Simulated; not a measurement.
Reactions of C4H11Cl2InSi (`C[Si](C)(C)[CH2][In]([Cl])[Cl]`).

Calculated with an electronic-structure code (gas phase, PBE0-D4/def2-TZVP geometries, no zero-point term in ΔE). CCSD(T)/CBS adds triple-zeta CCSD(T) − MP2 to the extrapolated MP2 energy (def2 sets, frozen cores). This one scheme is used for every species. Elements past krypton have def2 core potentials. For Ge, In, Li outer-core shells are correlated without core-valence functions, which leaves a few kJ/mol of doubt a bond. Scalar relativity is left out up to krypton. One conformer a species, not always the lowest.

Task: Order these by ΔE at CCSD(T)/CBS, lowest first. (Estimate.)
A. `C[Si](C)(C)[CH2][In]([Cl])[Cl]` + `N=C=O` → `O=C=[N][In]([Cl])[Cl]` + `C[Si](C)(C)C`
B. `C[Si](C)(C)[CH2][In]([Cl])[Cl]` + `CC(C)C` → `CC(C)(C)[CH2][In]([Cl])[Cl]` + `C[SiH](C)C`
C. `C[Si](C)(C)[CH2][In]([Cl])[Cl]` + H₂S → `[SH][In]([Cl])[Cl]` + `C[Si](C)(C)C`
D. `C[Si](C)(C)[CH2][In]([Cl])[Cl]` + H₂ → `C[Si](C)(C)C` + `[Cl][InH][Cl]`
E. `C[Si](C)(C)[CH2][In]([Cl])[Cl]` + `C=C[NH][GeH3]` → `C=C[N]([GeH3])[Si](C)(C)C` + `[CH3][In]([Cl])[Cl]`
F. `C[Si](C)(C)[CH2][In]([Cl])[Cl]` + `C[Si](C)(C)O` → `C[Si](C)(C)[O][In]([Cl])[Cl]` + `C[Si](C)(C)C`
G. `C[Si](C)(C)[CH2][In]([Cl])[Cl]` + `[Li][OH]` → `[Li][O][Si](C)(C)C` + `[CH3][In]([Cl])[Cl]`
H. `C[Si](C)(C)[CH2][In]([Cl])[Cl]` + NH₃ → `[NH2][In]([Cl])[Cl]` + `C[Si](C)(C)C`

Result: G (-1.19 eV), C (-0.69 eV), E (-0.48 eV), A (-0.32 eV), F (-0.24 eV), D (0.00 eV), H (+0.11 eV), B (+0.54 eV).

Largest T1 diagnostic: 0.018, for `N=C=O`.

Wall times of runs on species here (2 to 23 atoms): PBE0-D4/def2-TZVP relaxation (20 runs), 0.15 to 71 s each on 2 to 4 threads, plus one NVIDIA H100 GPU for 7 of the runs; PBE0-D4/def2-TZVP vibrational analysis (15 runs), 0.15 s to 4.1 min each on 2 to 4 threads, plus one NVIDIA H100 GPU for 2 of the runs. They ran on various AMD EPYC, Arm Neoverse and Intel Xeon processors (where recorded). Some hosts and some GPUs were shared, so the times are rough. The program was a development build.
